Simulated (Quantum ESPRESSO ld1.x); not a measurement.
Values are calculated unless marked as measured or tabulated.
Species: Ne2+. Configuration: [He] 2s2 2p4.

Level of theory: Dirac Kohn-Sham, LDA (Slater exchange, Perdew-Zunger correlation), spin-unpolarised, spherical densities, point nucleus; open shells are shared between the two j in proportion to 2j + 1; speed of light set to 116.481 atomic units (0.85 times the physical value, a model run) (ld1.x of Quantum ESPRESSO 7.5).

Energy parts (hartree):
part                    energy
total                 -126.001
kinetic                125.992
electron-nucleus      -292.659
Hartree                 51.116
exchange-correlation   -10.450

Orbitals (lengths in bohr, moments of r in powers of bohr; <r^-3> diverges for s and p1/2):
orbital,occ.,eigenvalue (hartree),<1/r>,<r^-3>,<r>
1s1/2,2,-32.2206,9.597,-,0.1585
2s1/2,2,-2.85724,1.756,-,0.8325
2p1/2,1.33333,-2.02323,1.644,-,0.8097
2p3/2,2.66667,-2.01630,1.638,14.60,0.8120

The highest occupied level is 2p3/2 at -54.866 eV. The density falls to 0.001 e/bohr^3 at r = 2.38 bohr.

Time and hardware: the calculation behind this took 0.59 s (wall time) on one thread of Intel Xeon at 2.6 GHz. The host was shared, so the time is rough.
